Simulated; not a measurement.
A set of 12 reactions (redistribution), with CCSD(T)/CBS values in kJ/mol:

```json
{"reaction": "`[GaH2][CH2][GeH3]` + `F[SiH2][GeH2][SiH3]` → `[SiH3][GeH2][GaH2]` + `F[SiH2][CH2][GeH3]`", "ΔE": "-43.0"}
{"reaction": "`BB(O)S` + `[CH3][Zn][S][SiH3]` → `[BH2][Zn][S][SiH3]` + `CB(O)S`", "ΔE": "-28.4"}
{"reaction": "`[NH2][SnH]([OH])[SiH2]F` + `[CH3][Al]([F])[SH]` → `[NH2][SnH]([OH])[SH]` + `[CH3][Al]([F])[SiH2]F`", "ΔE": "70.7"}
{"reaction": "`[SiH3]CC=S` + `CO[SiH]1C=N1` → `C[SiH2]CC=S` + `O[SiH]1C=N1`", "ΔE": "-107.0"}
{"reaction": "`[F][In]([SH])[Br]` + `COB(N)Br` → `[F][In]([Br])[Br]` + `COB(N)S`", "ΔE": "-5.1"}
{"reaction": "`[CH3][Al]([OH])[F]` + `FB(S)[SiH2][SiH3]` → `[OH][Al]([F])[SiH3]` + `C[SiH2]B(F)S`", "ΔE": "6.0"}
{"reaction": "`C[O][Al]([NH2])[NH2]` + `C[SiH](C)O[SiH3]` → `[NH2][Al]([NH2])[O][SiH3]` + `CO[SiH](C)C`", "ΔE": "-14.8"}
{"reaction": "`C#C[Se][SiH3]` + `C[SiH2][SiH2][AlH2]` → `[AlH2][SiH2][SiH2][SiH3]` + `C#C[Se]C`", "ΔE": "77.4"}
{"reaction": "`C[NH][GeH2][NH]C` + `[OH][Zr]([OH])([OH])[Cl]` → `C[NH][GeH2][Cl]` + `C[NH][Zr]([OH])([OH])[OH]`", "ΔE": "38.4"}
{"reaction": "`[CH3][Ge][F]` + `CC[S][SnH3]` → `C[CH2][Ge][F]` + `C[S][SnH3]`", "ΔE": "16.7"}
{"reaction": "`[F][In]([F])[SiH3]` + `C=CB(C)Cl` → `C=CB(C)[SiH3]` + `[F][In]([F])[Cl]`", "ΔE": "83.5"}
{"reaction": "`F[CH](F)[GeH2][SiH3]` + `CC[SiH2][SeH]` → `[SiH3]C[SiH2][SeH]` + `[CH3][GeH2][CH](F)F`", "ΔE": "-26.5"}
```

Program: an electronic-structure code. Geometries: PBE0-D4/def2-TZVP. ΔE: electronic, gas phase. CCSD(T)/CBS adds triple-zeta CCSD(T) − MP2 to the extrapolated MP2 energy (def2 sets, frozen cores). Functionals use def2-TZVPP. def2 core potentials past Kr. For Br, Ga, Ge, In, Se, Sn, Zr outer-core shells are correlated without core-valence functions, which leaves a few kJ/mol of doubt a bond. Scalar relativity is left out up to krypton. One conformer a species, not always the lowest. Close contacts that the SMILES don't draw, and that count in the energies: H···Al 2.01 Å in `[AlH2][SiH2][SiH2][SiH3]`.

**Question.** Give the mean, mean absolute and largest difference (level minus CCSD(T)/CBS, kJ/mol) for: PBE-D4, r2SCAN-D4, PBE0-D4, ωB97X-V, B2PLYP, PBE, r2SCAN, HF/def2-TZVPP, MP2/def2-TZVPP, CCSD/def2-TZVPP, CCSD(T)/def2-TZVPP, SCS-MP2/def2-QZVPP, HF/CBS(def2), CCSD/CBS(def2). (Best estimate.)

**Answer.** Computed: 
```csv
level,mean,mean absolute,largest
PBE-D4,-0.5,5.4,-19.6
r2SCAN-D4,-0.1,2.6,-8.1
PBE0-D4,-0.6,3.3,-12.2
ωB97X-V,-0.1,1.8,7.1
B2PLYP,1.3,2.6,6.6
PBE,0.0,5.8,-15.5
r2SCAN,0.0,2.8,-7.4
HF/def2-TZVPP,0.8,8.3,28.5
MP2/def2-TZVPP,1.2,3.5,-7.3
CCSD/def2-TZVPP,0.2,1.2,5.0
CCSD(T)/def2-TZVPP,-0.1,1.2,3.9
SCS-MP2/def2-QZVPP,0.9,2.0,8.9
HF/CBS(def2),0.7,8.5,28.9
CCSD/CBS(def2),0.3,1.1,5.2
```

The largest T1 diagnostic in the set is 0.016, for `[F][In]([F])[SiH3]` (customary mark 0.02).

CCSD(T)/CBS is a level of theory with its own doubt, and the functionals carry their triple-zeta basis error, so these figures describe this set and don't rank the functionals.

Wall-clock times of runs on species here (4 to 15 atoms): PBE-D4/def2-TZVPP single point (48 runs), 0.9 to 16 s each on 2 to 8 threads, plus one NVIDIA H100 GPU for 2 of the runs; r2SCAN-D4/def2-TZVPP single point (48 runs), 1.6 to 16 s each on 2 to 8 threads, plus one NVIDIA H100 GPU for 2 of the runs; wB97X-V/def2-TZVPP single point (48 runs), 2.5 to 20 s each on 2 to 8 threads, plus one NVIDIA H100 GPU for 2 of the runs; MP2/def2-QZVPP single point (45 runs), 2.9 to 38 s each on 2 to 8 threads, plus one NVIDIA H100 GPU for 6 of the runs; PBE0-D4/def2-TZVP relaxation (48 runs), 11 s to 2.1 min each on 2 to 8 threads, plus one NVIDIA H100 GPU for 6 of the runs; PBE0-D4/def2-TZVP vibrational analysis (35 runs), 39 s to 4 min each on 2 to 8 threads, plus one NVIDIA H100 GPU for one of the runs. They ran on various AMD EPYC, Arm Neoverse and Intel Xeon processors (where recorded). Some hosts and some GPUs were shared with other jobs. The program was a development build.
